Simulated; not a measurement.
C₂H₉BSi₂. The species carries charge 0 and has multiplicity 1. The bonds changed during the relaxation, so this is another structure than the one it started from. Geometry: relaxed with PBE0-D4/def2-TZVP.

```xyz
14

B    -0.181    0.573   -1.714
Si    0.687    0.564    0.002
C     1.998   -0.633    0.582
C    -0.765    0.649    1.168
Si   -1.547   -0.295   -0.312
H    -0.919    1.505   -1.924
H     0.343    0.045   -2.651
H     1.528   -1.536    0.983
H     2.584   -0.185    1.390
H     2.672   -0.913   -0.229
H    -1.229    1.632    1.250
H    -0.702    0.163    2.139
H    -2.903    0.187   -0.660
H    -1.564   -1.755   -0.025
```

(1) What is the dipole moment at ωB97M-V/def2-TZVPP? (An estimate is asked.)

(2) And with PBE, r2SCAN, B3LYP? (Estimate.)

(3) Give the Mulliken charges with ωB97M-V, B3LYP, r2SCAN in def2-TZVPP. (Estimate.)

Answers

(1) The program gave: 2.98 D, with components (1.29, -0.25, 2.67) D in this frame, pointing from negative to positive charge.

(2) The program gave: PBE 2.86 D, r2SCAN 2.91 D, B3LYP 2.88 D.

(3) The calculation gave: 
```json
{"atom": "B1", "ωB97M-V": "-0.34", "B3LYP": "-0.17", "r2SCAN": "-0.20"}
{"atom": "Si2", "ωB97M-V": "0.26", "B3LYP": "0.22", "r2SCAN": "0.27"}
{"atom": "C3", "ωB97M-V": "-0.43", "B3LYP": "-0.38", "r2SCAN": "-0.30"}
{"atom": "C4", "ωB97M-V": "-0.43", "B3LYP": "-0.37", "r2SCAN": "-0.34"}
{"atom": "Si5", "ωB97M-V": "0.15", "B3LYP": "0.21", "r2SCAN": "0.24"}
{"atom": "H6", "ωB97M-V": "0.09", "B3LYP": "0.03", "r2SCAN": "0.01"}
{"atom": "H7", "ωB97M-V": "0.09", "B3LYP": "0.03", "r2SCAN": "0.01"}
{"atom": "H8", "ωB97M-V": "0.12", "B3LYP": "0.11", "r2SCAN": "0.08"}
{"atom": "H9", "ωB97M-V": "0.12", "B3LYP": "0.10", "r2SCAN": "0.08"}
{"atom": "H10", "ωB97M-V": "0.13", "B3LYP": "0.12", "r2SCAN": "0.09"}
{"atom": "H11", "ωB97M-V": "0.15", "B3LYP": "0.12", "r2SCAN": "0.11"}
{"atom": "H12", "ωB97M-V": "0.12", "B3LYP": "0.10", "r2SCAN": "0.09"}
{"atom": "H13", "ωB97M-V": "-0.01", "B3LYP": "-0.05", "r2SCAN": "-0.06"}
{"atom": "H14", "ωB97M-V": "-0.03", "B3LYP": "-0.08", "r2SCAN": "-0.08"}
```

B3LYP here is the variant with VWN-RPA as its local correlation; programs differ in this.

Wall times of runs on this molecule (14 atoms): PBE0-D4/def2-TZVPP single point, 4.7 s; wB97M-V/def2-TZVPP single point, 18 s; PBE0-D4/def2-TZVP relaxation, 39 s. They ran on 4 threads of Arm Neoverse V1. The hosts were shared, and the program was a development build.
